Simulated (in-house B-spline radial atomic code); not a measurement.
## RPA and G0W0 on LDA VWN5: the darmstadtium ion Ds⁴⁺

Configuration [Rn] 5f14 6d5 7s1, highest spin, mean-field start LDA VWN5. Computed with a B-spline radial code for spherical atoms: all electrons, scalar-relativistic (spin-free one-electron X2C), finite nucleus, each spin shell either full or empty, empty states to l = 9 with an (l + 1/2)⁻⁴ tail; G0W0 by contour deformation at full frequency.

The configuration is carried over from the isoelectronic series.

Without the two-electron picture change, the correlation of inner shells comes somewhat too large for so heavy an element.

RPA overbinds a lone outer s electron by self-correlation, and G0W0 tends to as well.

Command:
```bash
python run_gw.py task.json out
```
Settings (radii: box in bohr, nucleus in fm):
```
Z                        110
electrons                106
configuration            [Rn] 5f14 6d5 7s1
hamiltonian              x2c
method                   lda,vwn
lmax                     9
rms_radius               6.05221
spin_polarised           True
box_radius               11.96
intervals                66
ion_configuration        [Rn] 5f14 6d5
```

Run time, properties included: 45 s on 1 thread of Arm Neoverse N1, on a shared host.

Energies (hartree):

| term | value |
| --- | --- |
| mean-field total | -44747.97421 |
| Hartree-Fock functional on these orbitals | -44758.58078 |
| direct second order | -11.772 |
| second-order exchange | 2.8399 |
| SOSEX correction | 2.694 |

(1) What is the RPA correlation energy, and what remains with SOSEX?

Quasi-particle levels (eV):

```json
{"level": "7s up", "occupied": "yes", "mean field": "-48.22", "Σx - vxc": "-3.94", "Σc": "?", "QP weight": "?", "G0W0": "?"}
{"level": "6d up", "occupied": "yes", "mean field": "-51.53", "Σx - vxc": "-6.73", "Σc": "-0.38", "QP weight": "0.949", "G0W0": "-58.64"}
{"level": "6p down", "occupied": "yes", "mean field": "-100.70", "Σx - vxc": "-8.63", "Σc": "0.20", "QP weight": "0.925", "G0W0": "-109.14"}
{"level": "6d down", "occupied": "no", "mean field": "-47.74", "Σx - vxc": "9.37", "Σc": "-3.56", "QP weight": "0.948", "G0W0": "-41.93"}
```

G0W0 = mean field + (Σx - vxc) + Σc, with Σc (partial-wave tail included) taken at the quasi-particle energy. Only the outer levels were computed. Levels of low weight are left out.

(2) Where does G0W0 put 7s up?

(3) What does it cost to remove one electron (to [Rn] 5f14 6d5) by differences of total energies, each species on its own start (correlation terms add to the Hartree-Fock functional)?

Answers

(1) RPA gives -10.397 hartree (-2.67 eV per electron); RPA + SOSEX gives -7.7029, and the second-order doubles -8.9323 hartree (no singles). RPA lacks exchange-type terms and so overcorrelates at short range.

(2) At -53.74 eV, with Σc = -1.58 eV and a quasi-particle weight of 0.964.

(3) LDA VWN5 53.22 eV, Hartree-Fock functional 51.68 eV, + RPA 53.42 eV, + RPA + SOSEX 52.88 eV, + second order 54.07 eV.
